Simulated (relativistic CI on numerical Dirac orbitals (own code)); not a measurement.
Slater and spin-orbit integrals, Db XIII

Computed by Dirac-Coulomb-Breit CI, separate exchange-only KLI orbitals for each configuration, model QED (radiative potential, 1s self-energy scaled to tabulated hydrogen-like ionisation energies), unscaled Slater integrals (own radial code, finite nucleus).

Slater integrals F^k, G^k are unscaled and averaged over j, outside the closed core [Xe] 4f14 5d10 6p6; ζ comes from projecting the Hamiltonian with its Breit term on Σ l·s of the shell.

- 5f⁷6s²: F^2(5f,5f) = 130670, F^4(5f,5f) = 87751, F^6(5f,5f) = 65452, ζ(5f) = 9341.8 cm⁻¹; <r>(5f) = 0.7804, <r^2>(5f) = 0.6996 (bohr units).
- 5f⁹: F^2(5f,5f) = 129110, F^4(5f,5f) = 86607, F^6(5f,5f) = 64550, ζ(5f) = 9059.9 cm⁻¹; <r>(5f) = 0.7895, <r^2>(5f) = 0.7167 (bohr units).
- 5f⁸6s: F^2(5f,5f) = 129890, F^4(5f,5f) = 87181, F^6(5f,5f) = 65002, ζ(5f) = 9199.8, G^3(5f,6s) = 55950 cm⁻¹; <r>(5f) = 0.7849, <r^2>(5f) = 0.7081, <r>(6s) = 1.018, <r^2>(6s) = 1.149 (bohr units).

Averages of the first 6 configurations, taken without configuration mixing, which lowers the lowest level and can move excited configurations by several eV; other configurations of the list can lie among them:

```tsv
Configuration	Parity	States	Average energy above the lowest level (eV)
5f⁷6s²	odd	3432	18.8
5f⁹	odd	2002	123.0
5f⁸6s	even	6006	69.9
5f⁶6s²7s	even	6006	119.1
5f⁵6s²7s²	odd	2002	227.7
5f⁷7s²	odd	3432	323.0
```

Time and hardware: the calculation behind this took 1.4 s of wall time on one thread (processor not recorded).
